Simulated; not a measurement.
All-electron atom: the einsteinium ion Es2+ in [Rn] 5f10 6d1 (not the ground configuration).

Calculated with a radial shooting solver on a logarithmic mesh with Libxc functionals: scalar-relativistic Kohn-Sham, LDA (Slater exchange, Perdew-Wang correlation), spin-unpolarised, spherical densities, finite nucleus; Fermi nuclear charge, rms radius 5.85 fm (estimated from 0.836 A^(1/3) + 0.57 fm).

Energy parts (eV):
total: -919127.11
kinetic: 1116511.40
electron-nucleus: -2358252.17
Hartree: 336853.68
exchange-correlation: -14240.01

Orbitals (lengths in bohr, moments of r in powers of bohr; <r^-3> diverges for s and p1/2; r(max) is where P^2 peaks):
| orbital | occ. | eigenvalue (eV) | <r^-3> | <r> | <r^2> | r(max) |
|---|---|---|---|---|---|---|
| 1s | 2 | -138907.1 | - | 0.01221 | 0.0002116 | 0.007072 |
| 2s | 2 | -26750.01 | - | 0.05118 | 0.003129 | 0.04300 |
| 2p | 6 | -21618.54 | 65280 | 0.04874 | 0.002918 | 0.03757 |
| 3s | 2 | -6923.724 | - | 0.1323 | 0.02008 | 0.1224 |
| 3p | 6 | -5523.002 | 16300 | 0.1382 | 0.02220 | 0.1270 |
| 3d | 10 | -4439.207 | 1685 | 0.1262 | 0.01861 | 0.1041 |
| 4s | 2 | -1850.290 | - | 0.2843 | 0.09120 | 0.2714 |
| 4p | 6 | -1393.973 | 4456 | 0.3095 | 0.1087 | 0.2937 |
| 4d | 10 | -981.5364 | 425.9 | 0.3199 | 0.1176 | 0.2962 |
| 4f | 14 | -561.4571 | 98.01 | 0.3101 | 0.1117 | 0.2533 |
| 5s | 2 | -438.8356 | - | 0.5774 | 0.3727 | 0.5527 |
| 5p | 6 | -292.2916 | 1150 | 0.6542 | 0.4804 | 0.6184 |
| 5d | 10 | -151.4792 | 92.13 | 0.7562 | 0.6492 | 0.6901 |
| 5f | 10 | -23.6743 | 11.11 | 1.102 | 1.482 | 0.8419 |
| 6s | 2 | -76.7385 | - | 1.264 | 1.787 | 1.157 |
| 6p | 6 | -42.3157 | 178.1 | 1.591 | 2.849 | 1.403 |
| 6d | 1 | -14.8743 | 6.282 | 2.520 | 7.321 | 2.047 |

The highest occupied level is 6d at -14.874 eV. Summed over all electrons, <r^2> = 56.89 bohr^2, which gives a Langevin (diamagnetic) susceptibility term of -45.1 x 10^-6 cm^3/mol. The electron density at the nucleus is 1.25e+07 e/bohr^3 (large components only).

Cost: the calculation behind this took 0.19 s (wall time) on one thread (processor not recorded).
